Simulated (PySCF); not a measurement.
Geometry (Å), atoms numbered from 1 in this order:
```xyz
20

In    0.286    0.055   -2.129
N     0.399   -0.141    0.149
C     1.376   -1.209    0.409
C     0.889    1.143    0.666
C    -0.910   -0.536    0.721
C    -2.020    0.480    0.565
H     1.537   -1.327    1.495
H     2.327   -0.966   -0.083
H     0.995   -2.153   -0.005
H     0.215    1.954    0.359
H     0.965    1.120    1.767
H     1.881    1.341    0.237
H    -1.190   -1.473    0.217
H    -0.750   -0.769    1.791
H    -2.959    0.030    0.917
H    -2.165    0.783   -0.482
H    -1.848    1.390    1.158
Cl    2.600    0.211   -2.570
Cl   -0.908    2.042   -2.528
Cl   -0.858   -1.958   -2.554
```

Geometry: PBE0-D3(BJ)/def2-SVP; GIAO shifts from PySCF 2.14, gas phase, scalar relativity only through the core potential, averaged over equivalent atoms.

At PBE0/pcSseg-1 (def2-TZVP on In) (262 basis functions, 3.9 min wall time on 1 thread of an Intel Xeon, shared host):
| atoms | δ (ppm) |
| --- | --- |
| N2 | 64.0 |
| C5 | 55.7 |
| C3/C4 | 44.6 |
| C6 | 13.9 |
| H13/H14 | 2.66 |
| H7/H8/H9/H10/H11/H12 | 2.53 |
| H15/H16/H17 | 1.50 |
| Cl18/Cl19/Cl20 | -31.1 |

δ = σ(ref) − σ, references computed at the same level: NH3 for ¹⁵N (265.67 ppm); TMS for ¹³C (184.41 ppm), ¹H (31.27 ppm); ³⁵Cl (943.27 ppm) vs HCl.

Predict the values at wB97X-D/pcSseg-1 (def2-TZVP on In) on the same geometry.

Results:


```json
{"atoms": "N2", "δ at wB97X-D/pcSseg-1 (def2-TZVP on In)": "58.3", "change": "-5.7"}
{"atoms": "C5", "δ at wB97X-D/pcSseg-1 (def2-TZVP on In)": "55.3", "change": "-0.4"}
{"atoms": "C3/C4", "δ at wB97X-D/pcSseg-1 (def2-TZVP on In)": "44.9", "change": "+0.3"}
{"atoms": "C6", "δ at wB97X-D/pcSseg-1 (def2-TZVP on In)": "14.1", "change": "+0.2"}
{"atoms": "H13/H14", "δ at wB97X-D/pcSseg-1 (def2-TZVP on In)": "2.62", "change": "-0.04"}
{"atoms": "H7/H8/H9/H10/H11/H12", "δ at wB97X-D/pcSseg-1 (def2-TZVP on In)": "2.53", "change": "+0.00"}
{"atoms": "H15/H16/H17", "δ at wB97X-D/pcSseg-1 (def2-TZVP on In)": "1.50", "change": "+0.00"}
{"atoms": "Cl18/Cl19/Cl20", "δ at wB97X-D/pcSseg-1 (def2-TZVP on In)": "-51.1", "change": "-20.0"}
```

Scale: NH3 for ¹⁵N (263.98 ppm); TMS for ¹³C (184.54 ppm) and ¹H (31.38 ppm); HCl for ³⁵Cl (939.37 ppm) (reference shieldings calculated alike).

The largest change is at Cl18/Cl19/Cl20 (chlorine bonded to In). Cost: 262 basis functions, 4.5 min wall time (4 min CPU) on 1 thread of an Intel Xeon, shared host. The order of the carbon signals is the same at both levels.

In is described by an effective core potential, so it has no shielding of its own here; spin–orbit effects on the atoms bonded to it, which can be large, are absent, and the values of these neighbours are rough. The averaged H atoms aren't alike in the static structure (σ from 28 to 30 ppm); the average presumes fast exchange among these sites. Experimental scales use liquid or dissolved standards, which lie at an offset from isolated NH3 (liquid NH3: subtract about 20 ppm).
